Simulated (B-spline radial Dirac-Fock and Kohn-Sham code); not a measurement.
# The L2-M23M23 Auger spectrum of Sg³⁺

System: the Sg³⁺ ion in the configuration 1s2 2s2 2p6 3s2 3p6 3d10 4s2 4p6 4d10 4f14 5s2 5p6 5d10 5f14 6s2 6p6 6d3 (predicted ground configuration).

Input of the calculation (task.json; shells as n, l, electrons):

```json
{"items": [{
  "Z": 106,
  "q": 3,
  "cfg": [[1, 0, 2], [2, 0, 2], [2, 1, 6], [3, 0, 2], [3, 1, 6], [3, 2, 10], [4, 0, 2], [4, 1, 6], [4, 2, 10], [4, 3, 14], [5, 0, 2], [5, 1, 6], [5, 2, 10], [5, 3, 14], [6, 0, 2], [6, 1, 6], [6, 2, 3]],
  "A": 269,
  "rrms": 5.9666,
  "do": ["binding", "quiet", "double"]
}]}
```

Launch: `python xray_run.py task.json out`

Level of theory: Dirac-Fock ΔSCF + Breit + QED; a radial finite-basis atomic code. The two-hole levels come from diagonalising the Coulomb interaction among the jj configurations; intensities are independent-particle Coulomb rates. Kinetic energies are from the vacuum level. No correlation. Open outer shells are spectators and are not coupled to the holes.

```
kinetic energy (eV)  J  leading jj holes (weight)  leading LS term (weight)
            15109.0  0                M2M2 (1.00)                ³P0 (0.66)
            17023.1  2                M2M3 (1.00)                ¹D2 (0.67)
            17037.1  1                M2M3 (1.00)                ³P1 (1.00)
            18903.5  0                M3M3 (1.00)                ¹S0 (0.66)
            18932.7  2                M3M3 (1.00)                ³P2 (0.67)
```

The intensity is shared as follows: 17023.1 eV 45.6 %, 15109.0 eV 32.5 %, 17037.1 eV 21.1 %, 18903.5 eV 0.4 %, 18932.7 eV 0.4 %.

The strongest line, by its leading LS label ¹D2, lies at 17023.1 eV. The mean weight of the leading component is 1.00 in jj and 0.73 in LS coupling, so jj labels describe these levels better.
